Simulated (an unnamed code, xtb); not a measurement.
**C4H7NOSe: 5 structures ranked**

5 gas-phase structures of C4H7NOSe, from a drawn sample of its isomers (lower ones may exist). Each was relaxed with GFN2-xTB; where two conformers were screened, the lower at r2SCAN-D4/def2-SVP is listed:

A. `C=C([Se]C)C(N)=O`, a singlet
B. `O=CN/C=C\C[SeH]`, a singlet
C. `O=C1C[Se]CCN1`, a singlet
D. `NC(=O)/C=C/C[SeH]`, a singlet
E. `C[Se]/C=C\NC=O`, a singlet

Make a reasoned guess at their ranking by r2SCAN-D4/def2-SVP single-point energy.

Calculated order at r2SCAN-D4/def2-SVP: C (0.0), D (11.3), A (14.2), B (18.0), E (19.4) kcal/mol.

Energies above the lowest of each column, in kcal/mol; the last columns are at B3LYP/def2-SVP geometries (a dash: not run or not comparable):

```json
{"structure": "C", "GFN2-xTB": "0.0", "HF/STO-3G": "0.0", "r2SCAN-D4/def2-SVP": "0.0", "B3LYP/def2-SVP": "0.0", "CCSD(T)/def2-SVP + ΔMP2/def2-TZVPP": "0.0"}
{"structure": "D", "GFN2-xTB": "24.5", "HF/STO-3G": "46.9", "r2SCAN-D4/def2-SVP": "11.3", "B3LYP/def2-SVP": "7.2", "CCSD(T)/def2-SVP + ΔMP2/def2-TZVPP": "10.3"}
{"structure": "A", "GFN2-xTB": "28.3", "HF/STO-3G": "43.7", "r2SCAN-D4/def2-SVP": "14.2", "B3LYP/def2-SVP": "11.1", "CCSD(T)/def2-SVP + ΔMP2/def2-TZVPP": "10.4"}
{"structure": "B", "GFN2-xTB": "23.5", "HF/STO-3G": "49.1", "r2SCAN-D4/def2-SVP": "18.0", "B3LYP/def2-SVP": "13.1", "CCSD(T)/def2-SVP + ΔMP2/def2-TZVPP": "–"}
{"structure": "E", "GFN2-xTB": "24.0", "HF/STO-3G": "41.3", "r2SCAN-D4/def2-SVP": "19.4", "B3LYP/def2-SVP": "13.0", "CCSD(T)/def2-SVP + ΔMP2/def2-TZVPP": "–"}
```

Every level run on C puts it lowest or level with the lowest. Flexible structures stand in one conformer each, not always the lowest. Frequencies (GFN2-xTB) were run for A, C, D alone. The ΔMP2 step shifts differences by up to 3.0 kcal/mol, which makes them less sure. ΔMP2 is the change of the MP2 energy from the smaller to the larger basis.

Over these structures GFN2-xTB departs from r2SCAN-D4/def2-SVP by 4.9 kcal/mol on average once a common shift is removed. The r2SCAN-D4/def2-SVP energy: about 2.1 s on a shared host (unnamed code).

Hardware for the timed runs behind this: 4 threads of Arm Neoverse V2. The machines were shared, and the unnamed code was a development build.
